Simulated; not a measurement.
The einsteinium ion Es2+, configuration [Rn] 5f11 (the NIST ground configuration). All-electron calculation, Dirac Kohn-Sham, PBE, spin-unpolarised, spherical densities, finite nucleus; open shells fill j = l - 1/2 first; Fermi nuclear charge, rms radius 5.85 fm (estimated from 0.836 A^(1/3) + 0.57 fm). Program: a radial shooting solver on a logarithmic mesh with Libxc functionals.

Normalised radial functions P(r) = r R(r) (large component), r in bohr:

```
   r/bohr * 6p3/2, o 5f5/2 (the largest magnitude, 1, reaches the edge; | marks zero, & curves that meet)
 0.001059                             &
 0.001424                             &
 0.001915                             &
 0.002575                             &
 0.003434                             &
 0.004617                             o*
 0.006207                             o*
 0.008345                             o*
  0.01122                             o *
  0.01496                             o  *
  0.02012                             o   *
  0.02705                             o   *
  0.03637                             o   *
  0.04889                             |o*
  0.06574                           * |  o
  0.08768                        *    |    o
   0.1179                       *     |        o
   0.1585                             *            o
   0.2131                             |      *      o
   0.2865                             |      *  o
   0.3852                          * o|
   0.5137              o  *           |
   0.6907    o                *       |
   0.9286  o                          |        *
    1.248       o                     |                     *
    1.679               o             |                      *
    2.257                     o       |               *
     3.01                         o   |      *
    4.047                            o| *
    5.441                             &
```

6p3/2: eigenvalue -35.849 eV, 4 radial nodes at r = 0.0568, 0.159, 0.360, 0.802 bohr, <r> = 1.70 bohr, 90 % of the charge inside 2.47 bohr. 5f5/2: eigenvalue -19.695 eV, 1 radial node at r = 0.375 bohr, <r> = 1.13 bohr, 90 % of the charge inside 1.82 bohr.

The calculation behind this took 0.18 s (wall time) on one thread (processor not recorded).
